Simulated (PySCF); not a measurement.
C4H10O2Sb (SMILES CC[O][Sb][O]CC), doublet, at a GFN2-xTB geometry (the spin is typed, not shown lowest) (all electrons, no relativity); MN15/STO-3G (PySCF).

This input is right and runs as meant.

Here is a job for PySCF.
```python
from pyscf import gto, scf, dft

mol = gto.Mole()
mol.atom = '''
    Sb    0.01903224    0.85141904    0.06522443
    O    -1.82143010    0.10978526    0.23453861
    C    -2.03132903   -1.21573157    0.62888333
    C    -1.74794631   -1.43629786    2.10800080
    H    -3.08661315   -1.41676963    0.41295762
    H    -1.41615642   -1.89398707    0.03069935
    H    -2.32130188   -0.73263510    2.70680871
    H    -2.01237606   -2.45122940    2.39248186
    H    -0.68752679   -1.27646212    2.29746013
    O     0.78443594   -0.96913059   -0.40384579
    C     2.09898905   -1.12732610   -0.83480420
    C     2.40917315   -0.40253832   -2.13770755
    H     2.80607697   -0.80639403   -0.05745869
    H     2.22535779   -2.20740676   -0.97816850
    H     2.35570836    0.67478678   -1.98542882
    H     3.40634502   -0.66379882   -2.48166046
    H     1.68247385   -0.68234915   -2.89591404
'''
mol.basis = 'sto-3g'
mol.spin = 1
mol.verbose = 4
mol.build()

mf = dft.UKS(mol)
mf.xc = 'mn15'
mf.kernel()
mf.analyze()
```

It converges to -6552.89585 Eh.

Edit:
```diff
-mf = dft.UKS(mol)
+mf = dft.RKS(mol)
 mf.xc = 'mn15'
```

What happens when this is run?

A restricted method was typed for an open shell. The run ends without an error, but with the result of another method (restricted open-shell): -6552.89569 Eh against -6552.89585 Eh for the correct input (0.104 kcal/mol).

Edit:
```diff
 mol.basis = 'sto-3g'
-mol.spin = 1
+mol.spin = 2
 mol.build()
```

What does the program do after this edit?

spin was given the multiplicity 2S+1, but PySCF reads 2S. The program stops before any SCF cycle: `RuntimeError: Electron number 101 and spin 2 are not consistent`.

Edit:
```diff
+H     2.35570836    0.67478678   -1.98542882
```

What happens when this is run?

The line of atom 15 was pasted twice. The program stops before any SCF cycle: `RuntimeError: Electron number 102 and spin 1 are not consistent`.

Edit:
```diff
 mf.xc = 'mn15'
+mf.grids.level = 0
 mf.kernel()
```

What happens when this is run?

grids.level = 0 is too coarse. The run ends without an error, but with the wrong result: -6553.01293 Eh against -6552.89585 Eh for the correct input (-73.5 kcal/mol). Signs: electrons on the grid 101.007 in place of 101.000.
